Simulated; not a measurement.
Reactions of `CCS[SiH2]Cl`.

Gas-phase electronic energies from the program, PBE0-D4/def2-TZVP geometries. CCSD(T)/CBS is the MP2 limit (def2-TZVPP, def2-QZVPP) plus CCSD(T) − MP2 in def2-TZVPP, frozen cores. This one scheme is used for every species. Elements past krypton have def2 core potentials. For Br, Ge, Hf outer-core shells are correlated without core-valence functions, which leaves a few kJ/mol of doubt a bond. Scalar relativity is left out up to krypton. One conformer a species, not always the lowest.

(1) Order these by ΔE at CCSD(T)/CBS, lowest first. (An estimate is asked.)
A. `CCS[SiH2]Cl` + `[NH2][GeH3]` → `Cl[SiH2][NH][GeH3]` + `CCS`
B. `CCS[SiH2]Cl` + `C=CN[SiH3]` → `C=CN([SiH3])[SiH2]Cl` + `CCS`
C. `CCS[SiH2]Cl` → `C[Si](C)(S)Cl`
D. `CCS[SiH2]Cl` + `[CH3][Hf]([OH])([F])[Br]` → `CCS[SiH2]C` + `[OH][Hf]([F])([Cl])[Br]`
E. `CCS[SiH2]Cl` + H–F → `F[SiH2]Cl` + `CCS`
F. `CCS[SiH2]Cl` + `COC(=O)O` → `CCOC(=O)OC` + `S[SiH2]Cl`
G. `CCS[SiH2]Cl` + `BN` → `BNCC` + `S[SiH2]Cl`

Largest T1 diagnostic: 0.014, for `COC(=O)O`.

Answers

(1) C (-1.15 eV), D (-1.01 eV), E (-0.75 eV), A (-0.14 eV), B (+0.08 eV), G (+0.18 eV), F (+0.27 eV).

Wall-clock times of runs on species here: PBE0-D4/def2-TZVP vibrational analysis (13 runs), 1.2 s to 3 min each. They ran on 2 to 4 threads of various AMD EPYC, Arm Neoverse and Intel Xeon processors (where recorded), plus one NVIDIA H100 GPU for 2 of the runs. Some shared hosts and GPUs; development build.
